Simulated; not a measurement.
Reactions of `CCB(O)OC`.

Computed with an electronic-structure code on PBE0-D4/def2-TZVP structures; ΔE is electronic, products minus reactants. CCSD(T)/CBS is the MP2 limit (def2-TZVPP, def2-QZVPP) plus CCSD(T) − MP2 in def2-TZVPP, frozen cores. This one scheme is used for every species. Functionals use def2-TZVPP. Elements past krypton have def2 core potentials. For Br, Sn outer-core shells are correlated without core-valence functions, which leaves a few kJ/mol of doubt a bond. Scalar relativity is left out up to krypton. Each species was taken in one conformer, which may not be the lowest.

```json
{"reaction": "`CCB(O)OC` + `CC[Si]O[SiH3]` → `CCB(O)O[SiH3]` + `CC[Si]OC`", "CCSD(T)/CBS(def2) (eV)": "0.09"}
{"reaction": "`CCB(O)OC` + `C=CCC` → `CCB(O)CC` + `C=COC`", "CCSD(T)/CBS(def2) (eV)": "1.60"}
{"reaction": "`CCB(O)OC` + `N[SiH](Cl)Br` → `CCB(O)Br` + `CO[SiH](N)Cl`", "CCSD(T)/CBS(def2) (eV)": "0.38"}
{"reaction": "`CCB(O)OC` + `OBS` → `CCOBS` + `COBO`", "CCSD(T)/CBS(def2) (eV)": "0.75"}
{"reaction": "`CCB(O)OC` + `[OH][Al]([Cl])[Cl]` → `CC[O][Al]([Cl])[Cl]` + `COBO`", "CCSD(T)/CBS(def2) (eV)": "?"}
{"reaction": "`CCB(O)OC` + `CB(N)S` → `CCB(O)S` + `COB(C)N`", "CCSD(T)/CBS(def2) (eV)": "?"}
{"reaction": "`CCB(O)OC` + `ClCC(Cl)Cl` → `COB(O)Cl` + `CCC(Cl)CCl`", "CCSD(T)/CBS(def2) (eV)": "-1.38"}
{"reaction": "`CCB(O)OC` + H₂ → `COBO` + `CC`", "CCSD(T)/CBS(def2) (eV)": "-0.23"}
{"reaction": "`CCB(O)OC` + `C[O][SnH]([CH3])[SH]` → `CCB(C)O` + `C[O][SnH]([SH])[O]C`", "CCSD(T)/CBS(def2) (eV)": "?"}
```

Fill in the missing values. (An estimate is asked.)

Computed: `CCB(O)OC` + `[OH][Al]([Cl])[Cl]` → `CC[O][Al]([Cl])[Cl]` + `COBO`: +0.85 eV; `CCB(O)OC` + `CB(N)S` → `CCB(O)S` + `COB(C)N`: +0.13 eV; `CCB(O)OC` + `C[O][SnH]([CH3])[SH]` → `CCB(C)O` + `C[O][SnH]([SH])[O]C`: +0.98 eV.

Largest T1 diagnostic: 0.014, for `C[O][SnH]([SH])[O]C`.

Wall times of runs on species here (2 to 17 atoms): PBE0-D4/def2-TZVPP single point (26 runs), 0.05 to 22 s each on 2 to 8 threads, plus one NVIDIA H100 GPU for 5 of the runs; PBE0-D4/def2-TZVP vibrational analysis (17 runs), 0.15 s to 3.1 min each on 2 to 4 threads. They ran on various AMD EPYC, Arm Neoverse and Intel Xeon processors (where recorded). Some hosts and some GPUs were shared, so the times are rough. The program was a development build.
